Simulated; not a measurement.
Pa+, configuration [Rn] 5f2 7s2 (the NIST ground configuration).

All-electron calculation, non-relativistic Kohn-Sham, r2SCAN, spin-polarised, spherical densities, point nucleus; open shells are filled with parallel spins first (spin-orbit coupling, left out, can overturn this in heavy ions); meta-GGA in the generalised Kohn-Sham scheme; relativity is left out, which matters for an element this heavy. Program: a radial shooting solver on a logarithmic mesh with Libxc functionals.

Energy parts (hartree):
| part | energy |
|---|---|
| total | -25011.4902 |
| kinetic | 25006.4043 |
| electron-nucleus | -59305.5407 |
| Hartree | 9715.4270 |
| exchange-correlation | -427.7808 |

Orbitals (lengths in bohr, moments of r in powers of bohr; <r^-3> diverges for s and p1/2):
[
 {"orbital": "1s up", "occ.": "1", "eigenvalue (hartree)": "-3612.442", "<r^-3>": "-", "<r^2>": "0.0003691"},
 {"orbital": "1s down", "occ.": "1", "eigenvalue (hartree)": "-3612.442", "<r^-3>": "-", "<r^2>": "0.0003691"},
 {"orbital": "2s up", "occ.": "1", "eigenvalue (hartree)": "-626.2634", "<r^-3>": "-", "<r^2>": "0.005672"},
 {"orbital": "2s down", "occ.": "1", "eigenvalue (hartree)": "-626.2634", "<r^-3>": "-", "<r^2>": "0.005672"},
 {"orbital": "2p up", "occ.": "3", "eigenvalue (hartree)": "-605.3967", "<r^-3>": "27180", "<r^2>": "0.004168"},
 {"orbital": "2p down", "occ.": "3", "eigenvalue (hartree)": "-605.3967", "<r^-3>": "27180", "<r^2>": "0.004168"},
 {"orbital": "3s up", "occ.": "1", "eigenvalue (hartree)": "-157.6946", "<r^-3>": "-", "<r^2>": "0.03422"},
 {"orbital": "3s down", "occ.": "1", "eigenvalue (hartree)": "-157.6814", "<r^-3>": "-", "<r^2>": "0.03422"},
 {"orbital": "3p up", "occ.": "3", "eigenvalue (hartree)": "-147.5454", "<r^-3>": "6147", "<r^2>": "0.03126"},
 {"orbital": "3p down", "occ.": "3", "eigenvalue (hartree)": "-147.5336", "<r^-3>": "6148", "<r^2>": "0.03126"},
 {"orbital": "3d up", "occ.": "5", "eigenvalue (hartree)": "-128.6151", "<r^-3>": "1114", "<r^2>": "0.02370"},
 {"orbital": "3d down", "occ.": "5", "eigenvalue (hartree)": "-128.6069", "<r^-3>": "1114", "<r^2>": "0.02370"},
 {"orbital": "4s up", "occ.": "1", "eigenvalue (hartree)": "-39.91467", "<r^-3>": "-", "<r^2>": "0.1542"},
 {"orbital": "4s down", "occ.": "1", "eigenvalue (hartree)": "-39.91274", "<r^-3>": "-", "<r^2>": "0.1542"},
 {"orbital": "4p up", "occ.": "3", "eigenvalue (hartree)": "-35.22493", "<r^-3>": "1577", "<r^2>": "0.1552"},
 {"orbital": "4p down", "occ.": "3", "eigenvalue (hartree)": "-35.22241", "<r^-3>": "1576", "<r^2>": "0.1552"},
 {"orbital": "4d up", "occ.": "5", "eigenvalue (hartree)": "-26.51002", "<r^-3>": "261.2", "<r^2>": "0.1550"},
 {"orbital": "4d down", "occ.": "5", "eigenvalue (hartree)": "-26.50579", "<r^-3>": "261.2", "<r^2>": "0.1550"},
 {"orbital": "4f up", "occ.": "7", "eigenvalue (hartree)": "-14.51198", "<r^-3>": "66.29", "<r^2>": "0.1483"},
 {"orbital": "4f down", "occ.": "7", "eigenvalue (hartree)": "-14.50307", "<r^-3>": "66.27", "<r^2>": "0.1482"},
 {"orbital": "5s up", "occ.": "1", "eigenvalue (hartree)": "-8.96436", "<r^-3>": "-", "<r^2>": "0.6652"},
 {"orbital": "5s down", "occ.": "1", "eigenvalue (hartree)": "-8.91872", "<r^-3>": "-", "<r^2>": "0.6629"},
 {"orbital": "5p up", "occ.": "3", "eigenvalue (hartree)": "-7.16796", "<r^-3>": "361.7", "<r^2>": "0.7294"},
 {"orbital": "5p down", "occ.": "3", "eigenvalue (hartree)": "-7.11785", "<r^-3>": "364.1", "<r^2>": "0.7266"},
 {"orbital": "5d up", "occ.": "5", "eigenvalue (hartree)": "-4.04690", "<r^-3>": "49.65", "<r^2>": "0.9243"},
 {"orbital": "5d down", "occ.": "5", "eigenvalue (hartree)": "-3.98802", "<r^-3>": "50.06", "<r^2>": "0.9209"},
 {"orbital": "5f up", "occ.": "2", "eigenvalue (hartree)": "-0.61749", "<r^-3>": "6.116", "<r^2>": "2.183"},
 {"orbital": "5f down", "occ.": "0", "eigenvalue (hartree)": "-0.55641", "<r^-3>": "6.035", "<r^2>": "2.270"},
 {"orbital": "6s up", "occ.": "1", "eigenvalue (hartree)": "-1.62382", "<r^-3>": "-", "<r^2>": "3.258"},
 {"orbital": "6s down", "occ.": "1", "eigenvalue (hartree)": "-1.58366", "<r^-3>": "-", "<r^2>": "3.321"},
 {"orbital": "6p up", "occ.": "3", "eigenvalue (hartree)": "-1.11319", "<r^-3>": "60.72", "<r^2>": "4.072"},
 {"orbital": "6p down", "occ.": "3", "eigenvalue (hartree)": "-1.08157", "<r^-3>": "58.35", "<r^2>": "4.164"},
 {"orbital": "7s up", "occ.": "1", "eigenvalue (hartree)": "-0.32300", "<r^-3>": "-", "<r^2>": "19.88"},
 {"orbital": "7s down", "occ.": "1", "eigenvalue (hartree)": "-0.31646", "<r^-3>": "-", "<r^2>": "20.56"}
]

The highest occupied level is 7s down at -8.611 eV. The configuration is held as typed, so some empty levels lie below it. Summed over all electrons, <r^2> = 96.41 bohr^2, which gives a Langevin (diamagnetic) susceptibility term of -76.4 x 10^-6 cm^3/mol. The spin density at the nucleus is 0.670 e/bohr^3 (1s 0.004, 2s -0.062, 3s -0.430, 4s 0.430, 5s -2.345, 6s 2.587, 7s 0.486).

Timing: the calculation behind this took 0.24 s (wall time) on one thread (processor not recorded).
